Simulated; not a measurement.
Coupled-cluster diagnostics for Au(NCMe)H (C₂H₄AuN).

Geometry of the singlet (B3LYP-D4/def2-SVP):

| atom | x (Å) | y (Å) | z (Å) |
| --- | --- | --- | --- |
| Au1 | 2.213 | 1.658 | 1.123 |
| N2 | 0.643 | 0.478 | 0.319 |
| C3 | -0.215 | -0.163 | -0.114 |
| C4 | -1.295 | -0.971 | -0.658 |
| H5 | -2.264 | -0.492 | -0.448 |
| H6 | -1.284 | -1.971 | -0.199 |
| H7 | -1.176 | -1.075 | -1.747 |
| H8 | 3.377 | 2.535 | 1.723 |

In the def2 sets Au takes a core potential; there is no spin–orbit coupling. Correlated methods freeze 3 core orbitals; core or outer-core shells of Au are correlated, in sets that lack core-valence functions.

(1) Estimate the CCSD(T) correlation energy, the shares of MP2 and (T), T1 and the reference's ⟨S²⟩ for: charge 0, singlet, own geometry in def2-TZVPP; and the rough time on 4 threads of Arm Neoverse V1 on a shared host.

Results:

(1) 
```
                          state       basis  correlation (eV)  MP2 share (%)  (T) share (%)     T1  ⟨S²⟩ (pure)  wall time                         remarks
charge 0, singlet, own geometry  def2-TZVPP           -32.231           98.6            4.1  0.016  0.00 (0.00)    2.6 min  test for broken spin undecided
```
Customary marks for T1 are 0.02 (closed shells), 0.045 (open shells) and about 0.05 (3d metals). T1 stays under 0.02 throughout.
